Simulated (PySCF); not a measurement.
Species: GeH2Me(OiPr), C4H12GeO.
InChI=1S/C4H12GeO/c1-4(2)6-5-3/h4H,5H2,1-3H3

Level of theory: TDDFT B3LYP/def2-SVPD, vertical, gas phase, core orbitals frozen in the response in PySCF 2.14.0, density-fitted response routines. Isolated species at its PBE0-D3(BJ)/def2-SVP geometry (one conformer only). The B3LYP/def2-SVPD calculation is non-relativistic and has no spin–orbit coupling, an omission that weighs most on germanium.

Question: What does the calculation give for the low-lying excited states?

Answer: 

```json
{"state": "S1", "E (eV)": "6.54", "E (hartree)": "0.2403", "f": "0.0055", "|μ| (D)": "0.47", "main configurations (H = HOMO, L = LUMO)": "H→L (67%), H→L+1 (25%)"}
{"state": "S2", "E (eV)": "6.74", "E (hartree)": "0.2479", "f": "0.014", "|μ| (D)": "0.75", "main configurations (H = HOMO, L = LUMO)": "H→L+1 (71%), H→L (27%)"}
{"state": "S3", "E (eV)": "7.03", "E (hartree)": "0.2584", "f": "0.0093", "|μ| (D)": "0.59", "main configurations (H = HOMO, L = LUMO)": "H→L+2 (91%)"}
{"state": "S4", "E (eV)": "7.35", "E (hartree)": "0.2702", "f": "0.076", "|μ| (D)": "1.65", "main configurations (H = HOMO, L = LUMO)": "H-1→L (51%), H-1→L+1 (44%)"}
{"state": "S5", "E (eV)": "7.54", "E (hartree)": "0.2770", "f": "0.042", "|μ| (D)": "1.22", "main configurations (H = HOMO, L = LUMO)": "H→L+3 (83%)"}
{"state": "S6", "E (eV)": "7.55", "E (hartree)": "0.2776", "f": "0.0095", "|μ| (D)": "0.58", "main configurations (H = HOMO, L = LUMO)": "H-1→L+1 (46%), H-1→L (36%), H→L+3 (13%)"}
{"state": "S7", "E (eV)": "7.78", "E (hartree)": "0.2859", "f": "0.050", "|μ| (D)": "1.30", "main configurations (H = HOMO, L = LUMO)": "H-1→L+2 (93%)"}
{"state": "S8", "E (eV)": "7.91", "E (hartree)": "0.2908", "f": "0.0088", "|μ| (D)": "0.54", "main configurations (H = HOMO, L = LUMO)": "H→L+4 (89%)"}
{"state": "S9", "E (eV)": "8.09", "E (hartree)": "0.2973", "f": "0.0013", "|μ| (D)": "0.20", "main configurations (H = HOMO, L = LUMO)": "H-2→L (44%), H→L+5 (38%)"}
{"state": "S10", "E (eV)": "8.10", "E (hartree)": "0.2976", "f": "0.022", "|μ| (D)": "0.85", "main configurations (H = HOMO, L = LUMO)": "H→L+5 (52%), H-2→L (34%)"}
{"state": "S11", "E (eV)": "8.23", "E (hartree)": "0.3025", "f": "0.038", "|μ| (D)": "1.10", "main configurations (H = HOMO, L = LUMO)": "H-1→L+3 (42%), H-2→L+1 (35%), H-2→L (14%)"}
{"state": "S12", "E (eV)": "8.28", "E (hartree)": "0.3044", "f": "0.011", "|μ| (D)": "0.60", "main configurations (H = HOMO, L = LUMO)": "H-1→L+3 (48%), H-2→L+1 (40%)"}
{"state": "S13", "E (eV)": "8.38", "E (hartree)": "0.3079", "f": "0.011", "|μ| (D)": "0.59", "main configurations (H = HOMO, L = LUMO)": "H-3→L (58%), H→L+7 (15%), H-3→L+1 (9%)"}
{"state": "S14", "E (eV)": "8.42", "E (hartree)": "0.3096", "f": "0.017", "|μ| (D)": "0.74", "main configurations (H = HOMO, L = LUMO)": "H→L+6 (77%), H-3→L (14%)"}
{"state": "S15", "E (eV)": "8.47", "E (hartree)": "0.3114", "f": "0.020", "|μ| (D)": "0.79", "main configurations (H = HOMO, L = LUMO)": "H→L+7 (67%), H-3→L (13%)"}
```

Triplets, Tamm–Dancoff:

| state | E (eV) | λ (nm) | main configurations (H = HOMO, L = LUMO) |
| --- | --- | --- | --- |
| T1 | 6.24 | 198.6 | H→L (64%), H→L+1 (15%), H→L+2 (14%) |
| T2 | 6.62 | 187.4 | H→L+1 (80%), H→L (14%) |
| T3 | 6.88 | 180.3 | H→L+2 (80%), H→L (16%) |
| T4 | 6.96 | 178.1 | H-1→L (66%), H-1→L+1 (14%), H-1→L+2 (11%) |

The lowest singlet comes at 190 nm (631 kJ/mol) in the vacuum ultraviolet; it is weak; its leading configuration is HOMO→LUMO (67%). The most intense listed level is S4 at 7.35 eV (169 nm, f = 0.076), 0.82 eV above S1. S9/S10 lie within about 0.01 eV of each other. Löwdin shares by element: HOMO oxygen 56%, carbon 19% or more, germanium 8% (atoms not listed hold the other 17%); LUMO germanium 34%, hydrogen 21% or more, carbon 14% or more (atoms not listed hold the other 31%). The oscillator strengths of these states sum to 0.337; summed over the whole spectrum of an exact calculation they would give the number of electrons, 76 (Thomas–Reiche–Kuhn). Orbital energies (eV): HOMO-3 -9.10, HOMO-2 -8.82, HOMO-1 -8.00, HOMO -7.30, LUMO 0.24, LUMO+1 0.33, LUMO+2 0.62. Weighted by f, the mean energy of these states is 7.75 eV. The window holds the lowest 15 singlets.

The TDDFT B3LYP/def2-SVPD run behind this (18 atoms in its input) took 2.1 min of wall time on one thread of AMD EPYC, with a peak memory of 1 GiB. The host was shared, so the time is rough.
